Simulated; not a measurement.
FeC₄⁺. Total charge 1; doublet. Geometry PBE-D4/def2-SVP; atoms count from 1.

Cartesian coordinates in Å:
```
Fe -1.8468 -0.0182 -1.5273
C 1.3750 0.0096 1.1364
C 0.9674 0.1133 -0.1985
C -0.0123 -0.1027 0.9888
C -0.4833 -0.0019 -0.3995
```

The charge 1 doublet is spin-contaminated (final ⟨S²⟩ up to 2.64, 0.75 for a pure state). No other spin state of charge 1 was run. The geometry of the doublet was relaxed on an unsound state (⟨S²⟩ 2.10, where a pure state has 0.75). Another isomer (doublet) lies 1.19 eV lower at PBE0-D4/def2-TZVP; other spin states weren't run for this one.

(1) Estimate the Mulliken populations from the PBE0/def2-TZVP orbitals of the program.

(2) Where does the spin sit?

(3) And the Mayer bond orders between bonded heavy atoms (over 0.3)?

## Answers

(1) 
| atom | charge (e) | spin (α − β) | d electrons |
| --- | --- | --- | --- |
| Fe1 | 0.73 | 2.96 | 6.77 |
| C2 | 0.18 | -1.26 | – |
| C3 | 0.10 | -0.01 | – |
| C4 | 0.10 | -0.01 | – |
| C5 | -0.12 | -0.68 | – |
Mulliken values and Mayer orders depend strongly on the basis.

(2) Summed by element: Fe 2.96, C -1.96, of 1 unpaired in all. Largest on single atoms: Fe1 2.96, C2 -1.26, C5 -0.68.

(3) Fe1–C5 1.06 (1.77 Å); C2–C3 1.29 (1.40 Å); C2–C4 1.29 (1.40 Å); C3–C4 0.96 (1.55 Å); C3–C5 0.92 (1.47 Å); C4–C5 0.92 (1.47 Å).
